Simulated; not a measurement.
Ideal-gas functions of F2GaH4NSi (`[NH2][Ga]([F])[SiH2]F`) at 400 K and 1 bar, from a frequency run at PBE0-D4/def2-TZVP.

Molar mass 153.84 g/mol, point group Cs (symmetry number 1), electronic degeneracy 1, moments of inertia 105.794, 343.013, 442.912 u Å². Harmonic wavenumbers (cm⁻¹, unscaled): 37, 70, 128, 172, 190, 241, 346, 406, 476, 656, 717, 725, 731, 847, 882, 942, 1552, 2224, 2234, 3616, 3728.

Use S(trans) = R[1.5 ln M + 2.5 ln T − 1.1517]; rotational temperatures θ = 24.2544 K / I; S(rot) = R[ln(√π/σ · √(T³/θAθBθC)) + 1.5]; for each mode x = 1.438777 ν̃/T, S = R[x/(eˣ − 1) − ln(1 − e⁻ˣ)] and H = RT x/(eˣ − 1); 1 cm⁻¹ = 0.0119627 kJ/mol; R = 8.31446 J/(mol·K).

Question: By hand: the entropy, in J/(mol·K).

Answer: Translation 177.8. Rotation: θ = 0.2293, 0.0707, 0.0548 K, giving 121.2. Vibration, mode by mode: 25.09, 19.80, 14.84, 12.44, 11.64, 9.76, 7.01, 5.87, 4.79, 2.87, 2.42, 2.36, 2.32, 1.67, 1.51, 1.27, 0.21, 0.03, 0.02, 0.00, 0.00, in all 125.9. Electronic 0.0. Sum 424.9 J/(mol·K).

Question: By hand: H − E and G − E in kJ/mol, counted from the electronic energy.

Answer: Zero-point energy ½ × 20920 × 0.0119627 = 125.1; thermal vibration 24.2; translation, rotation and pV give 4 RT = 13.3. H − E = 162.6 kJ/mol, and G − E = 162.6 − 400 × 424.9/1000 = -7.4 kJ/mol.

Vibration gives 30 % of the entropy, 59.7 J/(mol·K) of it from the modes under 150 cm⁻¹: soft modes count most, and the harmonic formula is weakest for them. The sum counts one conformer and one mirror image; others add a mixing term.

Wall times of runs on this molecule (9 atoms): PBE0-D4/def2-TZVP relaxation, 44 s; PBE0-D4/def2-TZVP vibrational analysis, 2.3 min. They ran on 4 threads of Arm Neoverse V1. The hosts were shared, and the program was a development build.
